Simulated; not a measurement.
Species: Sc III. Configuration: [Ne] 3s1.5 3p6 3d1 4p0.5 (fractional occupations, a model configuration).

Calculated with a radial shooting solver on a logarithmic mesh with Libxc functionals: Dirac Kohn-Sham, exchange-only PBE, spin-unpolarised, spherical densities, finite nucleus; open shells fill j = l - 1/2 first; Fermi nuclear charge, rms radius 3.5459 fm.

Energy parts (eV):
part                  energy
total             -20720.483
kinetic            20922.133
electron-nucleus  -48916.101
Hartree             8294.468
exchange           -1020.984

Orbitals (lengths in bohr, moments of r in powers of bohr; <r^-3> diverges for s and p1/2):
orbital  occ.  eigenvalue (eV)  <r^-3>     <r^2>
1s1/2       2        -4418.406       -  0.007175
2s1/2       2        -494.3573       -    0.1396
2p1/2       2        -411.5596       -    0.1156
2p3/2       4        -406.9101   220.2    0.1175
3s1/2     1.5         -73.6354       -     1.303
3p1/2       2         -52.3892       -     1.529
3p3/2       4         -51.8574   25.35     1.549
3d3/2       1         -20.5106   1.816     2.768
3d5/2       0         -20.4700   1.800     2.779
4s1/2       0         -17.0632       -     10.23
4p1/2     0.5         -12.8275       -     14.07
4p3/2       0         -12.7666   2.914     14.20
4d3/2       0          -7.3443  0.2342     29.05
4d5/2       0          -7.3390  0.2327     29.09

The highest occupied level is 4p1/2 at -12.827 eV. The configuration is held as typed, so some empty levels lie below it. Summed over all electrons, <r^2> = 22.01 bohr^2, which gives a Langevin (diamagnetic) susceptibility term of -17.4 x 10^-6 cm^3/mol.

The run behind this took 0.09 s (wall time) on one thread (processor not recorded).
